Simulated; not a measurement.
Reactions of `[NH2][Al]([F])[Cl]`.

Calculated with an electronic-structure code (gas phase, PBE0-D4/def2-TZVP geometries, no zero-point term in ΔE). CBS: MP2 limit from def2 TZ/QZ plus the TZ coupled-cluster correction, frozen cores. This one scheme is used for every species, atoms too. Functionals use def2-TZVPP. Open shells (•) are unrestricted, without spin–orbit coupling. Spin–orbit coupling would lower the free atoms: a little for F. def2 core potentials past Kr. For Br, In outer-core shells are correlated without core-valence functions, so the limit isn't a true one: a few kJ/mol of doubt a bond, and 10 to 20 or more in all where bonds break to atoms. Scalar relativity is left out up to krypton. One conformer a species, not always the lowest.

```json
{"reaction": "`[NH2][Al]([F])[Cl]` + H₂S → `[F][Al]([SH])[Cl]` + NH₃", "PBE-D4 (kJ/mol)": "-24", "B2PLYP (kJ/mol)": "-14", "CCSD/CBS(def2) (kJ/mol)": "-16"}
{"reaction": "`[NH2][Al]([F])[Cl]` + H₂ → `[NH2][AlH][Cl]` + H–F", "PBE-D4 (kJ/mol)": "152", "B2PLYP (kJ/mol)": "162", "CCSD/CBS(def2) (kJ/mol)": "158"}
{"reaction": "`[NH2][Al]([F])[Cl]` + NH₃ → `[NH2][Al]([NH2])[Cl]` + H–F", "PBE-D4 (kJ/mol)": "93", "B2PLYP (kJ/mol)": "99", "CCSD/CBS(def2) (kJ/mol)": "94"}
{"reaction": "`[NH2][Al]([F])[Cl]` + `C[S][Al]([CH3])[Cl]` → `[NH2][Al]([Cl])[Cl]` + `C[S][Al]([CH3])[F]`", "PBE-D4 (kJ/mol)": "5", "B2PLYP (kJ/mol)": "5", "CCSD/CBS(def2) (kJ/mol)": "5"}
{"reaction": "`[NH2][Al]([F])[Cl]` + `OC(O)Br` → `[NH2][Al]([F])[Br]` + `OC(O)Cl`", "PBE-D4 (kJ/mol)": "3", "B2PLYP (kJ/mol)": "3", "CCSD/CBS(def2) (kJ/mol)": "1"}
{"reaction": "`[NH2][Al]([F])[Cl]` + `[SiH3]O[SiH2]Br` → `[F][Al]([Cl])[Br]` + `N[SiH2]O[SiH3]`", "PBE-D4 (kJ/mol)": "-18", "B2PLYP (kJ/mol)": "-20", "CCSD/CBS(def2) (kJ/mol)": "-20"}
{"reaction": "`[NH2][Al]([F])[Cl]` → `[NH2][Al][Cl]`• + F•", "PBE-D4 (kJ/mol)": "653", "B2PLYP (kJ/mol)": "656", "CCSD/CBS(def2) (kJ/mol)": "665"}
{"reaction": "`[NH2][Al]([F])[Cl]` + `[Br][In]([Br])[Br]` → `[NH2][Al]([Cl])[Br]` + `[F][In]([Br])[Br]`", "PBE-D4 (kJ/mol)": "92", "B2PLYP (kJ/mol)": "102", "CCSD/CBS(def2) (kJ/mol)": "104"}
{"reaction": "`[NH2][Al]([F])[Cl]` + `CO[SiH](Cl)SC` → `C[O][Al]([F])[Cl]` + `CS[SiH](N)Cl`", "PBE-D4 (kJ/mol)": "4", "B2PLYP (kJ/mol)": "5", "CCSD/CBS(def2) (kJ/mol)": "6"}
{"reaction": "`[NH2][Al]([F])[Cl]` + `O[SiH3]` → `[NH2][Al]([F])[O][SiH3]` + HCl", "PBE-D4 (kJ/mol)": "9", "B2PLYP (kJ/mol)": "1", "CCSD/CBS(def2) (kJ/mol)": "1"}
```

Question: Give the CCSD(T)/CBS values in the same order. (An estimate is asked.)

Answer: The calculation gave: -18, 159, 93, 5, 1, -20, 673, 102, 6, 2 kJ/mol.

Largest T1 diagnostic: 0.012, for `[NH2][Al][Cl]`•.

Wall times of runs on species here (2 to 13 atoms): PBE-D4/def2-TZVPP single point (27 runs), 0.1 to 3.4 s each on 2 to 4 threads, plus one NVIDIA H100 GPU for one of the runs; PBE0-D4/def2-TZVPP single point (27 runs), 0.05 to 4.5 s each on 2 to 4 threads, plus one NVIDIA H100 GPU for one of the runs; PBE0-D4/def2-TZVP relaxation (27 runs), 0.15 to 74 s each on 2 to 4 threads, plus one NVIDIA H100 GPU for 2 of the runs; CCSD(T)/def2-TZVPP single point (27 runs), 0.1 s to 2.7 min each on 2 to 4 threads, plus one NVIDIA H100 GPU for 2 of the runs; PBE0-D4/def2-TZVP vibrational analysis (26 runs), 0.15 s to 2.8 min each on 2 to 4 threads, plus one NVIDIA H100 GPU for one of the runs. They ran on various AMD EPYC, Arm Neoverse and Intel Xeon processors (where recorded). Some hosts and some GPUs were shared, so the times are rough. The program was a development build.
